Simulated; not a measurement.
Input:

Input:
```yaml
crystal:
  periodic: [false, false, false]
  atoms:
    - {symbol: O, position_ang: [-1.44519553, 0.09522087, -0.08145760]}
    - {symbol: Si, position_ang: [0.08755461, 0.00914778, -0.00119263]}
    - {symbol: O, position_ang: [1.56144574, -0.19888809, 0.12744914]}
    - {symbol: H, position_ang: [-2.15576622, 0.70126888, -0.35123545]}
basis:
  gaussian:
    orbitals: def2-TZVPD
hamiltonian:
  xc: {name: PBE}
total_charge: 1
output: {forces: true}
```

Task: What final total energy does it print?

Result: -440.00116 Eh (PBE/def2-TZVPD). The basis has 132 functions.

It need not be the lowest isomer of its formula.
